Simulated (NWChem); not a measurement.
```json
[
 {"": "A", "SMILES": "[F][SnH]([F])[Cl]", "formula": "SnHClF2", "geometry optimised at": "PBE0/def2-SVP"},
 {"": "B", "SMILES": "F[SiH](F)Cl", "formula": "SiHClF2", "geometry optimised at": "PBE0/def2-SVP"},
 {"": "C", "SMILES": "[Cl][GeH]([F])[F]", "formula": "GeHClF2", "geometry optimised at": "PBE0/def2-SVP"},
 {"": "D", "SMILES": "FC(F)Cl", "formula": "CHClF2", "geometry optimised at": "PBE0/def2-SVP"}
]
```

Q: Rank by lowest singlet excitation energy, lowest first, as NWChem gives it at PBE0/def2-SVPD, TDA; def2 core potentials past Kr.

A: A (5.99 eV), C (7.48 eV), D (8.05 eV), B (8.86 eV)
